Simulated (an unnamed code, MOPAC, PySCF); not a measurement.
Donor–acceptor adduct: BFH2 (SMILES BF) (first 4 atoms) with NH3 (SMILES N); geometry from B3LYP-D3(BJ)/def2-TZVP, rigid monomers moved along the line of their centres of mass till B1···N5 is 1.91 Å.
(charge 0, multiplicity 1):
```xyz
8

B     -0.12648    -0.37308     1.43734
F      0.93690     0.37918     0.92207
H     -1.22101     0.09350     1.20950
H     -0.02571    -1.56617     1.25309
N      0.00858    -0.22562     3.33890
H     -0.04167     0.75780     3.59290
H      0.91579    -0.58128     3.62976
H     -0.71574    -0.72965     3.84248
```

Interaction energies are E(AB) − E(A) − E(B) at the monomers' geometry in the complex; basis-set methods are counterpoise corrected.

Cores are frozen in the correlated methods. CBS(a, b) extrapolates the correlation energy as X⁻³ and adds the Hartree–Fock energy of set b. The state reached by PM6 isn't checked.

Programs: the unnamed code with Gaussian orbitals; MOPAC for PM6 (differences of heats of formation); PySCF for the dispersion terms.

Task: Predict the interaction energy from PBE-D3(BJ)/def2-TZVPPD.

Result: -33.9 kcal/mol

Task: Give the interaction energy at the level PM6.

Result: -35.9 kcal/mol

Task: What is the computed interaction energy (MP2/CBS(aug-cc-pVDZ, aug-cc-pVTZ) + ΔCCSD(T)/aug-cc-pVDZ)?

Result: -32.0 kcal/mol
